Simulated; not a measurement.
# Molecular dynamics of H₄RuC₁₆

The input (input.yaml):

```yaml
accuracy: low
crystal:
  lattice:
    - [5.048742, 0.0, 0.0]
    - [2.524371, 4.372339, 0.0]
    - [0.0, 0.0, 16.676426]
  atoms:
    - { symbol: H, position: [0.1666667, 0.1666667, 0.0599649] }
    - { symbol: H, position: [0.6666667, 0.1666667, 0.0599649] }
    - { symbol: H, position: [0.1666667, 0.6666667, 0.0599649] }
    - { symbol: H, position: [0.6666667, 0.6666667, 0.0599649] }
    - { symbol: C, position: [0.1666667, 0.1666667, 0.1259263] }
    - { symbol: C, position: [0.6666667, 0.1666667, 0.1259263] }
    - { symbol: C, position: [0.1666667, 0.6666667, 0.1259263] }
    - { symbol: C, position: [0.6666667, 0.6666667, 0.1259263] }
    - { symbol: C, position: [-0.1666667, 0.3333333, 0.1568253] }
    - { symbol: C, position: [0.3333333, 0.3333333, 0.1568253] }
    - { symbol: C, position: [-0.1666667, 0.8333333, 0.1568253] }
    - { symbol: C, position: [0.3333333, 0.8333333, 0.1568253] }
    - { symbol: C, position: [-0.1667086, 0.33329653, 0.26480244] }
    - { symbol: C, position: [0.33444703, 0.33121142, 0.25057804] }
    - { symbol: C, position: [-0.16878608, 0.83438159, 0.25059426] }
    - { symbol: C, position: [0.33446272, 0.83431559, 0.25054938] }
    - { symbol: C, position: [0.0055336, -0.01100739, 0.28330935] }
    - { symbol: C, position: [0.49994779, 3.402e-05, 0.26647141] }
    - { symbol: C, position: [0.00554651, 0.50537345, 0.28330522] }
    - { symbol: C, position: [0.48906519, 0.50542302, 0.28331336] }
    - { symbol: Ru, position: [0.1665426, 0.66661934, 0.37480438] }
basis:
  ecutwfc: 420.0
kpoints:
  mp_grid: { grid: [2, 2, 1] }
hamiltonian:
  xc: pbe
  pseudopotentials: { kind: paw, paw: { folder: soft_1 } }
scf:
  occupations: { method: fermi_dirac, width: 0.05 }
  lower_state_search: "off"
md:
  timestep: 0.5
  n_steps: 280
  ensemble: nve
  temperature: 1000.0
  initial_velocities: maxwell_boltzmann
  seed: 993137
  constraints: [{ sites: [0, 1, 2, 3, 4, 5, 6, 7, 8, 9, 10, 11] }]
```

Run as:

```bash
$ dft run input.yaml --threads 1 --pin off --max-ram 3072MiB --backend cpu --events-out ev --progress --plain --runs-dir out
```

It starts from a relaxed structure.

Output, in part (step lines):

```
md step     0: t =     0.00 fs  T =  1000.0 K  F+E_penalty+E_count = -9947.40825308 eV  E_kin = 1.163340 eV  conserved = -9946.24491309 eV  (14 SCF iters)
md step     1: t =     0.50 fs  T =   992.1 K  F+E_penalty+E_count = -9947.39894983 eV  E_kin = 1.154101 eV  conserved = -9946.24484857 eV  (8 SCF iters)
md step     2: t =     1.00 fs  T =   968.7 K  F+E_penalty+E_count = -9947.37168305 eV  E_kin = 1.126945 eV  conserved = -9946.24473786 eV  (8 SCF iters)
md step     3: t =     1.50 fs  T =   931.3 K  F+E_penalty+E_count = -9947.32806252 eV  E_kin = 1.083473 eV  conserved = -9946.24458908 eV  (8 SCF iters)
md step     4: t =     2.00 fs  T =   881.9 K  F+E_penalty+E_count = -9947.27031320 eV  E_kin = 1.025902 eV  conserved = -9946.24441140 eV  (8 SCF iters)
md step     5: t =     2.50 fs  T =   822.6 K  F+E_penalty+E_count = -9947.20113323 eV  E_kin = 0.956919 eV  conserved = -9946.24421466 eV  (4 SCF iters)
md step     6: t =     3.00 fs  T =   756.0 K  F+E_penalty+E_count = -9947.12354598 eV  E_kin = 0.879537 eV  conserved = -9946.24400868 eV  (2 SCF iters)
md step     7: t =     3.50 fs  T =   685.1 K  F+E_penalty+E_count = -9947.04075285 eV  E_kin = 0.796951 eV  conserved = -9946.24380155 eV  (3 SCF iters)
[... lines left out ...]
md step   280: t =   140.00 fs  T =   426.1 K  F+E_penalty+E_count = -9946.73900913 eV  E_kin = 0.495644 eV  conserved = -9946.24336536 eV  (8 SCF iters)
```

The steps, from the saved trajectory:

```json
{"time (fs)": "0", "T (K)": "1000", "potential energy less start (eV)": "0.000", "conserved less start (meV/atom)": "0.00"}
{"time (fs)": "4.5", "T (K)": "541", "potential energy less start (eV)": "0.536", "conserved less start (meV/atom)": "0.07"}
{"time (fs)": "9", "T (K)": "243", "potential energy less start (eV)": "0.883", "conserved less start (meV/atom)": "0.09"}
{"time (fs)": "13.5", "T (K)": "567", "potential energy less start (eV)": "0.505", "conserved less start (meV/atom)": "0.04"}
{"time (fs)": "18", "T (K)": "586", "potential energy less start (eV)": "0.482", "conserved less start (meV/atom)": "0.03"}
{"time (fs)": "22.5", "T (K)": "314", "potential energy less start (eV)": "0.800", "conserved less start (meV/atom)": "0.10"}
{"time (fs)": "27", "T (K)": "679", "potential energy less start (eV)": "0.374", "conserved less start (meV/atom)": "0.02"}
{"time (fs)": "31.5", "T (K)": "606", "potential energy less start (eV)": "0.460", "conserved less start (meV/atom)": "0.05"}
{"time (fs)": "36", "T (K)": "304", "potential energy less start (eV)": "0.811", "conserved less start (meV/atom)": "0.08"}
{"time (fs)": "40.5", "T (K)": "367", "potential energy less start (eV)": "0.738", "conserved less start (meV/atom)": "0.07"}
{"time (fs)": "45", "T (K)": "598", "potential energy less start (eV)": "0.468", "conserved less start (meV/atom)": "0.04"}
{"time (fs)": "49.5", "T (K)": "519", "potential energy less start (eV)": "0.561", "conserved less start (meV/atom)": "0.05"}
{"time (fs)": "54", "T (K)": "425", "potential energy less start (eV)": "0.670", "conserved less start (meV/atom)": "0.08"}
{"time (fs)": "58.5", "T (K)": "638", "potential energy less start (eV)": "0.422", "conserved less start (meV/atom)": "0.04"}
{"time (fs)": "63", "T (K)": "593", "potential energy less start (eV)": "0.474", "conserved less start (meV/atom)": "0.04"}
{"time (fs)": "67.5", "T (K)": "286", "potential energy less start (eV)": "0.832", "conserved less start (meV/atom)": "0.08"}
{"time (fs)": "72", "T (K)": "427", "potential energy less start (eV)": "0.668", "conserved less start (meV/atom)": "0.05"}
{"time (fs)": "76.5", "T (K)": "580", "potential energy less start (eV)": "0.489", "conserved less start (meV/atom)": "0.03"}
{"time (fs)": "81", "T (K)": "332", "potential energy less start (eV)": "0.779", "conserved less start (meV/atom)": "0.08"}
{"time (fs)": "85.5", "T (K)": "442", "potential energy less start (eV)": "0.650", "conserved less start (meV/atom)": "0.06"}
{"time (fs)": "90", "T (K)": "639", "potential energy less start (eV)": "0.421", "conserved less start (meV/atom)": "0.04"}
{"time (fs)": "94.5", "T (K)": "389", "potential energy less start (eV)": "0.712", "conserved less start (meV/atom)": "0.05"}
{"time (fs)": "99", "T (K)": "248", "potential energy less start (eV)": "0.877", "conserved less start (meV/atom)": "0.09"}
{"time (fs)": "103.5", "T (K)": "680", "potential energy less start (eV)": "0.373", "conserved less start (meV/atom)": "0.02"}
{"time (fs)": "108", "T (K)": "558", "potential energy less start (eV)": "0.515", "conserved less start (meV/atom)": "0.06"}
{"time (fs)": "112.5", "T (K)": "435", "potential energy less start (eV)": "0.659", "conserved less start (meV/atom)": "0.08"}
{"time (fs)": "117", "T (K)": "684", "potential energy less start (eV)": "0.369", "conserved less start (meV/atom)": "0.04"}
{"time (fs)": "121.5", "T (K)": "541", "potential energy less start (eV)": "0.534", "conserved less start (meV/atom)": "0.04"}
{"time (fs)": "126", "T (K)": "246", "potential energy less start (eV)": "0.879", "conserved less start (meV/atom)": "0.09"}
{"time (fs)": "130.5", "T (K)": "551", "potential energy less start (eV)": "0.523", "conserved less start (meV/atom)": "0.04"}
{"time (fs)": "135", "T (K)": "638", "potential energy less start (eV)": "0.422", "conserved less start (meV/atom)": "0.04"}
{"time (fs)": "139.5", "T (K)": "443", "potential energy less start (eV)": "0.650", "conserved less start (meV/atom)": "0.07"}
```

All steps were run. The conserved energy stayed within 0.11 meV per atom of its start (net change 0.074 meV per atom), so the integration is sound. Over the second half the temperature averaged 0.49 of the 1000 K drawn at the start: a run that starts near a minimum puts about half its kinetic energy into the potential. A run of 0.14 ps of so small a system gives no equilibrium averages. Limits of this set-up: coarse k mesh, thin slab, slab without dipole correction, low accuracy level.

Mean squared displacements from the first frame to the last: H 0.00 Å², C 0.01 Å², Ru 0.00 Å².

Last frame:

```xyz
21
Lattice="5.0487 0.0000 0.0000 2.5244 4.3723 0.0000 0.0000 0.0000 16.6764" Properties=species:S:1:pos:R:3
H 1.262 0.729 1.000
H 3.787 0.729 1.000
H 2.524 2.915 1.000
H 5.049 2.915 1.000
C 1.262 0.729 2.100
C 3.787 0.729 2.100
C 2.524 2.915 2.100
C 5.049 2.915 2.100
C 0.000 1.457 2.615
C 2.524 1.457 2.615
C 1.262 3.644 2.615
C 3.787 3.644 2.615
C -0.121 1.417 4.424
C 2.486 1.407 4.166
C 1.218 3.591 4.204
C 3.710 3.596 4.227
C -0.071 -0.114 4.706
C 2.370 -0.017 4.516
C 1.266 2.141 4.731
C 3.744 2.163 4.763
Ru 2.507 2.910 6.285
```

Run time: 14 min on 1 thread of Arm Neoverse V1, on a shared host, peak memory 0.61 GiB.
